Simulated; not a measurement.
Values are calculated unless marked as measured or tabulated.
Task: Rg I, 111 electrons, occupied as [Rn] 5f14 6d9.75 7s1.25 (fractional occupations, a model configuration). Level of theory: scalar-relativistic Kohn-Sham, exchange-only r2SCAN, spin-polarised, spherical densities, finite nucleus; open shells are filled with parallel spins first (spin-orbit coupling, left out, can overturn this in heavy ions); meta-GGA in the generalised Kohn-Sham scheme; Fermi nuclear charge, rms radius 6.05 fm (estimated from 0.836 A^(1/3) + 0.57 fm) (a radial shooting solver on a logarithmic mesh with Libxc functionals). Some entries of the table are withheld. Estimate them.

| orbital | occ. | eigenvalue (hartree) | <r^2> (bohr^2) |
|---|---|---|---|
| 1s up | 1 | -6896.691 | 0.0001452 |
| 1s down | 1 | -6896.690 | 0.0001452 |
| 2s up | 1 | -1399.100 | 0.002113 |
| 2s down | 1 | -1399.100 | 0.002113 |
| 2p up | 3 | -1058.024 | 0.002181 |
| 2p down | 3 | -1058.024 | 0.002181 |
| 3s up | 1 | -374.5008 | 0.01373 |
| 3s down | 1 | -374.5004 | 0.01373 |
| 3p up | 3 | -283.1816 | 0.01639 |
| 3p down | 3 | -283.1813 | 0.01639 |
| 3d up | 5 | -226.4752 | 0.01400 |
| 3d down | 5 | -226.4748 | 0.01400 |
| 4s up | 1 | -106.5159 | 0.06138 |
| 4s down | 1 | -106.5151 | 0.06138 |
| 4p up | 3 | -76.89926 | 0.07725 |
| 4p down | 3 | -76.89850 | 0.07725 |
| 4d up | 5 | -55.21594 | 0.08346 |
| 4d down | 5 | -55.21509 | 0.08346 |
| 4f up | 7 | -34.95608 | 0.07581 |
| 4f down | 7 | -34.95530 | 0.07581 |
| 5s up | 1 | -27.17926 | 0.2398 |
| 5s down | 1 | -27.17803 | 0.2398 |
| 5p up | 3 | -17.44158 | 0.3196 |
| 5p down | 3 | -17.44033 | 0.3196 |
| 5d up | 5 | -9.56859 | 0.4115 |
| 5d down | 5 | -9.56692 | 0.4115 |
| 6s up | 1 | -4.66534 | 1.020 |
| 6s down | 1 | -4.66268 | 1.019 |
| 5f up | 7 | -2.32525 | 0.6218 |
| 5f down | 7 | -2.32296 | 0.6213 |
| 6p up | 3 | -2.09340 | (1) |
| 6p down | 3 | -2.08684 | (2) |
| 7s up | 1 | -0.30219 | (3) |
| 7s down | 0.25 | -0.25719 | (4) |
| 6d up | 5 | -0.22334 | 4.094 |
| 6d down | 4.75 | -0.19903 | 4.025 |

Result: 
(1) 6p up <r^2> (bohr^2): 1.632
(2) 6p down <r^2> (bohr^2): 1.620
(3) 7s up <r^2> (bohr^2): 7.460
(4) 7s down <r^2> (bohr^2): 7.715

Cost: the calculation behind this needed 0.29 s of wall time on one thread (processor not recorded).
